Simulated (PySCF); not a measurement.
C2H4AlClO2 (SMILES CC(=O)[O][AlH][Cl]), singlet, geometry from GFN2-xTB (such geometries of metal compounds can be far from the true shape); TPSS/6-31G run with PySCF.

Starting point, a job that works:

Input for PySCF:
```python
from pyscf import gto, scf, dft

mol = gto.M(
    atom='''
Al    1.00491175    0.02898699    0.78737544
Cl    0.18348354    0.57033855    2.54858598
H     2.46869525   -0.23147191    0.53933919
O     0.07808002   -0.15765738   -0.58852285
C    -0.60151936   -0.48198680   -1.69625012
C    -0.89916732    0.70235533   -2.57648767
O    -0.92210485   -1.61040392   -1.92632384
H    -1.46109093    0.38167112   -3.44838316
H     0.03662110    1.16345806   -2.88544767
H    -1.47097971    1.43603598   -2.01215024
''',
    basis='6-31g',
    verbose=4,
)

mf = dft.RKS(mol)
mf.xc = 'tpss'
mf.kernel()
```

It converges to -931.73913 Eh.

Edit:
```diff
 mf = dft.RKS(mol)
-mf.xc = 'tpss'
+mf.xc = 'tpss,lyp'
 mf.kernel()
```

### Question
Predict the outcome of the edited job.

### Answer
The correlation part of another functional was typed. The run ends without an error, but with the wrong result: -931.85682 Eh against -931.73913 Eh for the correct input (-73.9 kcal/mol). Signs: functional in use tpss,lyp in place of tpss.

Edit:
```diff
 mf = dft.RKS(mol)
-mf.xc = 'tpss'
+mf.xc = ',tpss'
 mf.kernel()
```

### Question
What happens when this is run?

### Answer
A comma was put ahead of the name, which keeps the correlation part alone. The run ends without an error, but with the wrong result: -858.62677 Eh against -931.73913 Eh for the correct input (73.11 Eh). Signs: functional in use ,tpss in place of tpss.
